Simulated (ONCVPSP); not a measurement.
# Pd: ONCV pseudisation with LDA (Perdew-Wang 92), scalar-relativistic reference atom.

- Element: palladium
- Generator: ONCVPSP 4.0.1
- Type: optimised norm-conserving Vanderbilt (ONCV)
- Functional: LDA (Perdew-Wang 92)
- Relativity: scalar-relativistic
- Frozen core: [Kr]
- Valence charge: 10
- Reference configuration: 4d8 (charge +2)
- Partial waves: s scattering state at 0.23 Ha: rc 1.25 bohr, ncon 4, nbas 8, qcut 4.6 1/bohr, 2 projectors, debl 1.6 Ha; p scattering state at 0.23 Ha: rc 1.40 bohr, ncon 4, nbas 9, qcut 6.8 1/bohr, 2 projectors, debl 3.6 Ha; 4d: rc 1.40 bohr, ncon 4, nbas 8, qcut 6.3 1/bohr, 1 projector
- Local potential: polynomial inside 1.10 bohr (lpopt 4, dvloc0 4 Ha)
- Core correction: Teter function, fcfact 3.25, rcfact 1.35

All-electron outer shells of the reference configuration (LDA (PZ), scalar-relativistic, ld1.x):

| shell | level (eV) | outermost node (bohr) | outermost maximum (bohr) |
| --- | --- | --- | --- |
| 4d | -27.58 | 0.45 | 1.07 |

**Question.** Does the generator finish with these settings?

**Answer.** No. ONCVPSP 4.0.1 stopped with "ERROR pspot: first pseudo wave function has node, program will stop": the optimised pseudo-wave of the first projector has a node, so the radial equation cannot be inverted for a potential. It happened in the s channel.

Cost: the ONCVPSP run behind this lasted 0.49 s of wall time on one thread (processor not recorded).
